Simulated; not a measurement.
Eu+, configuration [Kr] 4d10 4f7 5s2 5p5 6s1 6p1 (not the ground configuration). Method: scalar-relativistic Kohn-Sham, MS2 meta-GGA, spin-polarised, spherical densities, finite nucleus; open shells are filled with parallel spins first (spin-orbit coupling, left out, can overturn this in heavy ions); meta-GGA in the generalised Kohn-Sham scheme; Fermi nuclear charge, rms radius 5.1115 fm; computed with a radial shooting solver on a logarithmic mesh with Libxc functionals.

Radial electron density D(r) = 4 pi r^2 rho(r):

r (bohr),D(r) (e/bohr),spin D(r)
0.0009263,3.407,0.000237
0.001266,5.682,0.000395
0.001729,9.328,0.000646
0.002343,14.81,0.00102
0.003201,23.12,0.00159
0.004373,34.69,0.00239
0.005927,48.91,0.00341
0.008097,64.83,0.00473
0.01106,78.19,0.00647
0.01499,83.90,0.00931
0.02048,80.31,0.0155
0.02798,74.14,0.0280
0.03792,79.40,0.0452
0.0518,99.62,0.0522
0.07077,111.2,0.0243
0.09592,95.46,-0.00117
0.131,83.08,0.139
0.179,96.65,0.635
0.2426,83.07,1.72
0.3315,44.66,4.09
0.4528,44.23,6.99
0.6137,44.16,7.72
0.8384,23.37,6.40
1.145,12.20,4.60
1.552,7.399,2.41
2.121,2.790,0.889
2.897,0.9928,0.682
3.926,0.6711,0.650
5.364,0.2666,0.266
7.328,0.03990,0.0399
9.932,0.002063,0.00206

D(r) has 4 maxima, at r = 0.0155, 0.0691, 0.192, 0.531 bohr, and minima at 0.0296, 0.127, 0.380 bohr, inside which lie 1.94, 11.18, 29.24 electrons.

The calculation behind this needed 0.38 s (wall time) on one thread (processor not recorded).
